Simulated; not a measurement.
Values are calculated unless marked as measured or tabulated.
Mg VI, configuration [He] 2s2 2p2 3d1 (not the ground configuration). Level of theory: non-relativistic Kohn-Sham, BLYP, spin-polarised, spherical densities, point nucleus; open shells are filled with parallel spins first (a radial shooting solver on a logarithmic mesh with Libxc functionals).

Normalised radial functions P(r) = r R(r), r in bohr:

r,2s down,2p down
0.01162,0.2331,0.0083
0.013,0.2563,0.0103
0.01454,0.2813,0.0128
0.01626,0.3079,0.0158
0.01819,0.3361,0.0195
0.0205,0.3681,0.0245
0.02293,0.3991,0.0302
0.02565,0.4312,0.0372
0.02869,0.4637,0.0457
0.03209,0.4961,0.0561
0.03618,0.5299,0.0696
0.04047,0.5596,0.0850
0.04527,0.5864,0.1034
0.05063,0.6088,0.1254
0.05664,0.6253,0.1516
0.06386,0.6344,0.1849
0.07142,0.6326,0.2216
0.07989,0.6188,0.2644
0.08936,0.5907,0.3137
0.09995,0.5460,0.3701
0.1127,0.4775,0.4386
0.126,0.3924,0.5103
0.141,0.2861,0.5890
0.1577,0.1583,0.6740
0.1764,0.0102,0.7639
0.1973,-0.1558,0.8569
0.2224,-0.3488,0.9569
0.2488,-0.5367,1.0470
0.2783,-0.7244,1.1297
0.3113,-0.9029,1.2007
0.3482,-1.0627,1.2556
0.3925,-1.2017,1.2911
0.4391,-1.2913,1.2975
0.4911,-1.3346,1.2748
0.5493,-1.3277,1.2217
0.6144,-1.2710,1.1392
0.6927,-1.1607,1.0223
0.7748,-1.0213,0.8930
0.8667,-0.8597,0.7521
0.9694,-0.6901,0.6086
1.084,-0.5262,0.4712
1.222,-0.3696,0.3391
1.367,-0.2490,0.2353
1.529,-0.1563,0.1533
1.711,-0.0907,0.0930
1.913,-0.0483,0.0522
2.14,-0.0233,0.0268
2.413,-0.0095,0.0118
2.699,-0.0036,0.0049
3.019,-0.0012,0.0018
3.377,-0.0004,0.0006
3.777,-0.0001,0.0002
4.258,0.0000,0.0000
4.763,0.0000,0.0000
5.327,0.0000,0.0000

2s down: eigenvalue -206.48 eV, 1 radial node at r = 0.178 bohr, <r> = 0.617 bohr, 90 % of the charge inside 0.958 bohr. 2p down (empty): eigenvalue -177.91 eV, 0 radial nodes, <r> = 0.558 bohr, 90 % of the charge inside 0.917 bohr.

Time and hardware: the run behind this took 0.11 s of wall time on one thread (processor not recorded).
